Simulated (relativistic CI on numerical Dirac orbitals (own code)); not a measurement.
# Th27+: sensitivity of the levels to the model

Base calculation: Dirac-Coulomb-Breit CI, KLI orbitals optimised for each configuration, model QED, unscaled Slater integrals.

Configuration list (outside the closed core [Kr] 4d10): 4f14 5s2 5p, 4f14 5s 5p2, 4f14 5s2 5d, 4f14 5s 5p 5d, 4f14 5s2 5f, 4f13 5s2 5p2, 4f14 5s 5p 5f, 4f14 5s2 5g, 4f14 5p2 5d, 4f14 5s 5d2, 4f14 5s2 6s, 4f14 5s 5p 5g, 4f14 5s2 6p, 4f13 5s2 5p 5d, 4f14 5p2 6s, 4f14 5s 5p 6s, 4f14 5s 5d 6s, 4f14 5s2 6d, 4f14 5s 5p 6p, 4f14 5p2 5g, 4f14 5p 5d 5f, 4f14 5p3, 4f13 5p4, 4f14 5p 5d2, 4f14 5d3, 4f14 5d2 5f, 4f13 5p2 5d2, 4f14 5p 5f2, 4f14 5d 5f2, 4f14 5f3, 4f13 5p2 5f2, 4f14 5p2 5f, 4f13 5p3 5f, 4f14 5s 5d 5f. Double excitations out of closed p, d and f shells are left out; levels of such configurations are missing from the list, as are those of other unlisted configurations, and high levels can miss mixing partners. These lack a partner that the ground configuration has and come out too high: 4f13 5s2 5p 5d, 4f14 5s2 5g, 4f14 5s2 6s, 4f14 5s2 6p, 4f14 5s2 6d.

Variants: (1) one mean potential for all configurations. Shifts of the energy above 4f14 5s2 5p 2P°_1/2, in cm⁻¹, for the lowest level and the first level of each name with at least 55 % of one term (blank where a level changes its place among those of its configuration and J or its character, or is not in the variant):

```
                Level     Base    Δ(1)
  4f14 5s2 5p 2P°_1/2        0       0
  4f14 5s2 5p 2P°_3/2   486627    -117
   4f14 5s 5p2 4P_1/2   502938    -129
   4f14 5s 5p2 4P_3/2   922224     -79
   4f14 5s 5p2 2D_5/2   965602     -71
   4f14 5s 5p2 2D_3/2  1024323     -60
   4f14 5s 5p2 2P_1/2  1037224     -34
   4f14 5s2 5d 2D_3/2  1321077    -350
   4f14 5s2 5d 2D_5/2  1380930    -243
   4f14 5s 5p2 2S_1/2  1522800     +12
   4f14 5s 5p2 2P_3/2  1540867     +27
4f14 5s 5p 5d 4F°_3/2  1724062    -456
4f14 5s 5p 5d 4D°_1/2  1823467    -494
 4f13 5s2 5p2 2P°_3/2  1872722  +13085
4f13 5s2 5p2 2H°_11/2  1873745  +14242
 4f13 5s2 5p2 2D°_5/2  1879657  +12780
 4f13 5s2 5p2 2G°_9/2  1893158  +14196
 4f13 5s2 5p2 4F°_3/2  1920306  +15438
 4f13 5s2 5p2 2P°_1/2  1948518  +15374
 4f13 5s2 5p2 2H°_9/2  1952803  +15339
 4f13 5s2 5p2 2D°_3/2  1966124  +15339
     4f14 5p3 2D°_5/2  2019538    -113
```

At this charge energies of transitions that change n are usually good to better than 1 %, and those within a shell (Δn = 0) to a few per cent.

Ionisation energy from the two ground configurations alone: base 849.934 eV. The NIST ASD value (theoretical) is 870 eV. The gap of more than 2 % comes from missing correlation, or from a tabulated value that is itself an estimate.

LS names give the leading component of a level, which can be under half, so a name can repeat, a term be missing and a line seem to break the LS rules.

Time and hardware: of two timed runs behind this, the shorter took 5.2 s of wall time and the longer 6.7 s, on one thread of Arm Neoverse V2. The hosts were shared with other jobs, which can slow a run.
